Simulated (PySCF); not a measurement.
## What went wrong, or what changed?

The sound run of [Hg(HCN)2]2+ (singlet) uses PySCF 2.14.0, RKS B3LYP, Hg def2-SVP with ECP60, N def2-SVP, C def2-SVP, H def2-SVP; non-relativistic Hamiltonian with scalar-relativistic core potentials where named; density fitting; no spin-orbit coupling, grid (50, 194), threshold 1e-8 and 55 cycles at the relaxed geometry. This run, with dm0 from free metal ions and neutral atoms, differs:

```python
mol = gto.M(atom='''
Hg     0.00000     0.00000    -0.00000
N     -0.00000     0.00000     2.02882
C     -0.00000    -0.00000     3.17809
H      0.00000    -0.00000     4.27702
N      0.00000    -0.00000    -2.02882
C      0.00000     0.00000    -3.17809
H     -0.00000    -0.00000    -4.27702''',
    basis={'Hg': 'def2-SVP', 'N': 'def2-SVP', 'C': 'def2-SVP', 'H': 'def2-SVP'},
    ecp={'Hg': 'def2-SVP'},
    charge=2, spin=0)
mf = dft.RKS(mol, xc='B3LYP')
mf.grids.atom_grid = (10, 14)
mf = mf.density_fit()  # fitting sets: Hg def2-universal-JKFIT, N def2-universal-JKFIT, C def2-universal-JKFIT, H def2-universal-JKFIT
mf.conv_tol = 1e-08; mf.max_cycle = 55
mf.kernel(dm0)
mf.nuc_grad_method().kernel()
```

What was changed, and how did it end?

The integration grid was changed. It converged in 10 cycles, 5.559 eV from the sound run, largest force component 2.36 eV/Å. These settings are unsound on purpose: the numbers aren't the compound's.
```
init E= -339.393235134012
cycle= 1 E= -338.892549764367  delta_E= 0.501  |g|= 1.26  |ddm|= 3.82
cycle= 2 E= -336.891345662997  delta_E=    2  |g|= 3.08  |ddm|=    3
cycle= 3 E= -339.334147106697  delta_E= -2.44  |g|= 0.123  |ddm|= 2.08
cycle= 4 E= -339.33694327435  delta_E= -0.0028  |g|= 0.0679  |ddm|= 0.217
cycle= 5 E= -339.337855050635  delta_E= -0.000912  |g|= 0.00974  |ddm|= 0.0804
...
cycle= 8 E= -339.337877465176  delta_E= -2.84e-07  |g|= 0.000216  |ddm|= 0.00075
cycle= 9 E= -339.337877476544  delta_E= -1.14e-08  |g|= 1.77e-05  |ddm|= 0.000159
cycle= 10 E= -339.33787747661  delta_E= -6.55e-11  |g|= 5.98e-07  |ddm|= 1.12e-05
Extra cycle  E= -339.33787747661  delta_E= 2.27e-13  |g|= 1.05e-06  |ddm|= 1.38e-06
converged SCF energy = -339.33787747661
```

Run from Python with OMP_NUM_THREADS=2; the lines above give its settings. Where DIIS fails, smearing, a level shift and second-order steps follow.
It took 2.5 s on 2 threads of Arm Neoverse N1, on a shared host.
